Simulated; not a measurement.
Q: The mean radii <r> (bohr) of the occupied orbitals of an atom or ion are listed with their occupations. All-electron calculation, non-relativistic Kohn-Sham, TPSS, spin-polarised, spherical densities, point nucleus; meta-GGA in the generalised Kohn-Sham scheme. Program: a radial shooting solver on a logarithmic mesh with Libxc functionals.

orbital  occ.      <r>
1s down     1  0.01719
1s up       1  0.01719
2s up       1  0.07205
2s down     1  0.07204
2p up       3  0.06080
2p down     3  0.06080
3s up       1   0.1795
3s down     1   0.1794
3p up       3   0.1705
3p down     3   0.1703
3d up       5   0.1480
3d down     5   0.1479
4s up       1   0.3743
4s down     1   0.3749
4p up       3   0.3727
4p down     3   0.3734
4d up       5   0.3658
4d down     5   0.3667
4f up       7   0.3439
4f down     2   0.3452

Name the element and its charge. Open shells, if any, are filled with parallel spins first.

A: Z = 88, radium, charge +33: Ra33+ in [Kr] 4d10 4f9. The 1s radius gives Z: for a bare nucleus <r> = 1.5/Z, 0.01705 bohr for Z = 88, and screening makes it slightly larger (0.01719 here). The occupations add up to 55, and the charge is Z minus that.

Cost: the run behind this needed 0.19 s of wall time on one thread (processor not recorded).
